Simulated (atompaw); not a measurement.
**Building the PAW (atompaw) potential for mercury (Hg) (PBE, scalar-relativistic).**

Input for atompaw 4.2.0.5:

```
Hg 80
GGA-PBE scalarrelativistic loggrid 2001 logderivrange -3 5 201
6 6 5 4 0 0
6 1 0
0 0 0
c
c
c
c
c
v
c
c
c
c
v
c
c
v
c
2
2.35 2.20 1.80 2.10
y
0.4
n
y
2.3
n
y
0.8
n
custom rrkj gramschmidtortho besselshape
bessel
2.35
2.35
2.35
2.20
2.35
2.00
PWSCFOUT
UPFDX 0.0125d0 UPFXMIN -7.d0 UPFZMESH 80.d0
END
```

Command:

```bash
atompaw < Hg.input > Hg.log
```

Resulting log (summary file):

```
Completed calculations for Hg (AE)

 Exchange-correlation type: GGA, Perdew-Burke-Ernzerhof

 Radial integration grid is logarithmic
 r0 =   8.5902065E-05 h =   6.8721652E-03   n =      2001 rmax =   8.0000000E+01

 Scalar relativistic calculation

 AEatom converged in  35 iterations
   nz     =  80.00
   delta  =       1.134943012872E-14

 All Electron Orbital energies:
  n  l      occupancy      energy
  1  0      2.0000000E+00 -6.1142201E+03
  2  0      2.0000000E+00 -1.0836158E+03
  3  0      2.0000000E+00 -2.5714469E+02
  4  0      2.0000000E+00 -5.6539252E+01
  5  0      2.0000000E+00 -8.6862524E+00
  6  0      2.0000000E+00 -5.0103207E-01
  2  1      6.0000000E+00 -9.3424286E+02
  3  1      6.0000000E+00 -2.1399802E+02
  4  1      6.0000000E+00 -4.2397039E+01
  5  1      6.0000000E+00 -4.8888260E+00
  6  1      0.0000000E+00 -7.6852217E-02
  3  2      1.0000000E+01 -1.6865850E+02
  4  2      1.0000000E+01 -2.5632218E+01
  5  2      1.0000000E+01 -7.2472798E-01
  4  3      1.4000000E+01 -7.0475893E+00

 Total energy
   Total                    :   -39245.42379088815505

 ---
 Completed calculations for Hg (SC)

 Exchange-correlation type: GGA, Perdew-Burke-Ernzerhof

 Radial integration grid is logarithmic
 r0 =   8.5902065E-05 h =   6.8721652E-03   n =      2001 rmax =   8.0000000E+01

 Scalar relativistic calculation

 SCatom converged in   5 iterations
   nz     =  80.00
   delta  =       1.269898042524E-15

 Valence Electron Orbital energies:
  n  l      occupancy      energy
   6  0      2.0000000E+00 -5.0103207E-01
   6  1      0.0000000E+00 -7.6852216E-02
   5  2      1.0000000E+01 -7.2472798E-01

 Total energy
   Total                    :   -39245.42379086715664
   Valence                  :     -804.94937872816377

 PAW parameters:
       lmax =            2
         rc =    2.3550700837646446
        irc =         1488
   rc_shape =    2.2138181014574156
    rc_vloc =    1.8013652190821421
    rc_core =    2.1098389212864994
   Vloc: truncated form - Vps(r)=A.sin(qr)/r for r<rc
   Projector type: RRKJ pseudization + Gram-Schmidt ortho.
   Bessel compensation charge shape zeroed at   2.2138E+00

 Number of basis functions     6
 No.   n  nodes  l      Energy         Cp coeff         Occ
  1    6    5    0   -0.5010321E+00  0.1000000E+01  0.2000000E+01
  2  999    6    0    0.4000000E+00  0.6503634E-02  0.0000000E+00
  3    6    4    1   -0.7685222E-01  0.1000000E+01  0.0000000E+00
  4  999    5    1    0.2300000E+01  0.6104142E-01  0.0000000E+00
  5    5    2    2   -0.7247280E+00  0.1000000E+01  0.1000000E+02
  6  999    3    2    0.8000000E+00  0.5656068E+00  0.0000000E+00

 Eigenvalues of overlap operator (in the basis of projectors):
    1        2.46887515E-01
    2        3.95066232E-01
    3        1.13170648E+00
    4        1.18532554E+00
    5        5.14929961E+00
    6        2.63602447E+01

 Orbital leakage outside PAW augmentation regions
   orb  is_core?  %out_of_sphere
   1 0    T           0.00
   2 0    T           0.00
   3 0    T           0.00
   4 0    T           0.00
   5 0    T           0.03
   6 0    F          58.37
   2 1    T           0.00
   3 1    T           0.00
   4 1    T           0.00
   5 1    T           0.33
   6 1    F          90.46
   3 2    T           0.00
   4 2    T           0.00
   5 2    F           9.83
   4 3    T           0.00

 Summary of PAW energies
   Total valence energy     :   -804.94974642510113
   Smooth energy            :     31.97140035213018
   One center               :   -836.92114677723134
   Smooth kinetic           :     21.15752959790476
   Vloc energy              :      2.40485030055449
   Smooth exch-corr         :     -7.50760871449721
   One-center xc            :   -733.11692700631806
```

The run took about 17 s on one core of a shared server CPU.
